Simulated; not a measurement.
Consider the substitution at a C–S bond: `CS[SiH](N)Cl` + `CC(C)S` → `CSC(C)C` + `N[SiH](S)Cl`.

Program: an electronic-structure code. Geometries: PBE0-D4/def2-TZVP. ΔE: electronic, gas phase. CCSD(T)/CBS is the MP2 limit (def2-TZVPP, def2-QZVPP) plus CCSD(T) − MP2 in def2-TZVPP, frozen cores. DFT in def2-TZVPP. One conformer a species, not always the lowest.

| level | ΔE (kJ/mol) |
| --- | --- |
| ωB97X-V | -5.9 |
| HF/def2-SVP | -2.5 |
| HF/def2-QZVPP | -3.6 |
| MP2/def2-QZVPP | -6.6 |

Task: What does CCSD(T)/CBS give? (An estimate is asked.)

Result: The calculation gave: -6.1 kJ/mol. The listed levels differ from it by 0.2, 3.6, 2.5, -0.5 kJ/mol.

Task: What do rigid-rotor, harmonic-oscillator terms from PBE0-D4/def2-TZVP frequencies (298.15 K, 1 bar) make of the CCSD(T)/CBS value? (An estimate is asked.)

Result: the program gave: ΔZPE = +0.2 kJ/mol, ΔH = -6.5 kJ/mol, ΔS = -5 J/(mol·K), ΔG = -5.1 kJ/mol.

Largest T1 diagnostic among the species: 0.010.

Leaving LDA and LC-ωPBE aside and taking each functional with its dispersion term where it has one, the values, not all of them listed here, spread over 1.7 kJ/mol, from r2SCAN-D4 to BHLYP-D4.

CCSD(T)/CBS has its own doubt, a few kJ/mol and more with outer-core shells, so smaller differences from it don't rank the levels.

Wall-clock times of runs on species here (8 to 15 atoms): LC-wPBE/def2-TZVPP single point (3 runs), 2.7 to 3.6 s each; PBE0-D4/def2-TZVP vibrational analysis (4 runs), 93 s to 4.4 min each. They ran on 2 to 4 threads of Arm Neoverse V1 or Arm Neoverse V2 (where recorded). Some hosts were shared with other jobs. The program was a development build.
